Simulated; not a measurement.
An input meant for (CuBr)2 ring (Cu2Br2) (charge 0, singlet).

```yaml
crystal:
  periodic: [false, false, false]
  atoms:
    - {symbol: Cu, position_ang: [-0.570314, -0.623254, -0.768926]}
    - {symbol: Br, position_ang: [1.790819, -0.489752, -0.931313]}
    - {symbol: Cu, position_ang: [0.570315, 0.623256, 0.768932]}
    - {symbol: Br, position_ang: [-1.790820, 0.489750, 0.931317]}
basis:
  gaussian: {orbitals: cc-pVDZ}
magnetization: {spin_polarized: true, initial_magnetization: 3}
hamiltonian: {xc: {name: r2SCAN}, dispersion: d3bj}
output: {forces: true}
```

```sh
$ dft run in.yaml --threads 4 --pin off --events-out ev --progress --plain --max-ram 3916MiB
```

Predict how the program answers.

The input was rejected before any iteration. The number of unpaired electrons doesn't fit the electron count.
```
Error: a molecule whose nuclei and cores have a total charge of 128 cannot have a net charge of 0 together with 3 unpaired electrons
```

Run time: the run behind this (4 atoms in its input) lasted 0.05 s of wall time on 4 threads of Arm Neoverse V1. The host was shared, and the program was a development build.
